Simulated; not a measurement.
Reactions of `[CH3][SnH2][Cl]`.

Gas-phase electronic energies from the program, PBE0-D4/def2-TZVP geometries. CCSD(T)/CBS is the MP2 limit (def2-TZVPP, def2-QZVPP) plus CCSD(T) − MP2 in def2-TZVPP, frozen cores. This one scheme is used for every species. DFT in def2-TZVPP. B3LYP here is the variant with VWN-RPA as its local correlation; programs differ in this. def2 core potentials past Kr. For Ga, Ge, Sn outer-core shells are correlated without core-valence functions, which leaves a few kJ/mol of doubt a bond. Scalar relativity is left out up to krypton. Each species was taken in one conformer, which may not be the lowest.

```tsv
reaction	CCSD(T)/CBS(def2) (kJ/mol)
`[CH3][SnH2][Cl]` + `O[SiH2]C[SiH2]S` → `[CH3][SnH2][SiH2]O` + `S[SiH2]CCl`	?
`[CH3][SnH2][Cl]` + `O[SiH]1CN1` → `[OH][SnH2][Cl]` + `C[SiH]1CN1`	72
`[CH3][SnH2][Cl]` + `C[CH](C)[GaH2]` → `[CH3][SnH2][GaH2]` + `CC(C)Cl`	66
`[CH3][SnH2][Cl]` + `CB[CH2][AlH2]` → `[CH3][SnH2][CH2][AlH2]` + `CBCl`	33
`[CH3][SnH2][Cl]` + `CCS` → `CCCS` + `[Cl][SnH3]`	38
`[CH3][SnH2][Cl]` + `FC[SiH2][SiH3]` → `CC(F)[SiH2][SiH3]` + `[Cl][SnH3]`	25
`[CH3][SnH2][Cl]` + `C=[N][GeH3]` → `C=[N][SnH2][CH3]` + `[Cl][GeH3]`	32
`[CH3][SnH2][Cl]` + `N=CO` → `[CH3][SnH2][O]C=N` + HCl	?
```

Task: Fill in the missing values. (Best estimate.)

Result: The calculation gave: `[CH3][SnH2][Cl]` + `O[SiH2]C[SiH2]S` → `[CH3][SnH2][SiH2]O` + `S[SiH2]CCl`: +168.3 kJ/mol; `[CH3][SnH2][Cl]` + `N=CO` → `[CH3][SnH2][O]C=N` + HCl: +75.6 kJ/mol.

Largest T1 diagnostic: 0.014, for `[CH3][SnH2][O]C=N`.

Wall times of runs on species here (2 to 14 atoms): PBE0-D4/def2-TZVPP single point (24 runs), 0.2 to 6.5 s each on 2 to 4 threads; CCSD(T)/def2-QZVPP single point (2 runs), 0.95 s to 9.2 min each on 2 threads. They ran on various AMD EPYC, Arm Neoverse and Intel Xeon processors (where recorded). Some hosts were shared with other jobs. The program was a development build.
